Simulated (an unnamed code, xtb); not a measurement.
**Isomers of C4H8BFSi in order of energy**

3 gas-phase structures of C4H8BFSi, from a drawn sample of its isomers (lower ones may exist). Each was relaxed with GFN2-xTB; where two conformers were screened, the lower at r2SCAN-D4/def2-SVP is listed:

A. `FC1=CC[SiH2]CB1`, a singlet
B. `CC#CB(F)C[SiH3]`, a singlet
C. `CC1=C[C@@H]1[SiH2]BF`, a singlet

Estimate their order in r2SCAN-D4/def2-SVP energy at these geometries, lowest first.

Calculated order at r2SCAN-D4/def2-SVP: B (0.0), A (20.5), C (53.5) kcal/mol.

Energies above the lowest of each column, in kcal/mol; the last columns are at PBE0-D3(BJ)/def2-SVP geometries:

```json
{"structure": "B", "GFN2-xTB": "0.0", "HF/STO-3G": "0.0", "r2SCAN-D4/def2-SVP": "0.0", "PBE0-D3(BJ)/def2-SVP": "0.0", "CCSD(T)/def2-SVP + ΔMP2/def2-TZVPP": "0.0"}
{"structure": "A", "GFN2-xTB": "15.0", "HF/STO-3G": "7.3", "r2SCAN-D4/def2-SVP": "20.5", "PBE0-D3(BJ)/def2-SVP": "17.0", "CCSD(T)/def2-SVP + ΔMP2/def2-TZVPP": "24.0"}
{"structure": "C", "GFN2-xTB": "36.3", "HF/STO-3G": "55.9", "r2SCAN-D4/def2-SVP": "53.5", "PBE0-D3(BJ)/def2-SVP": "48.7", "CCSD(T)/def2-SVP + ΔMP2/def2-TZVPP": "55.3"}
```

Every level run on B puts it lowest or level with the lowest. Flexible structures stand in one conformer each, not always the lowest. The ΔMP2 step shifts differences by up to 4.1 kcal/mol, which makes them less sure. ΔMP2 is the change of the MP2 energy from the smaller to the larger basis.

Programs: unnamed code, xtb 6.7.1.

Wall time of the runs with 15 atoms in the input: unnamed code (15 runs), 0.16 to 41 s each. They ran on 4 threads of Arm Neoverse V2. The times give a sense of scale. The hosts were shared, so the times are rough. The unnamed code was a development build.
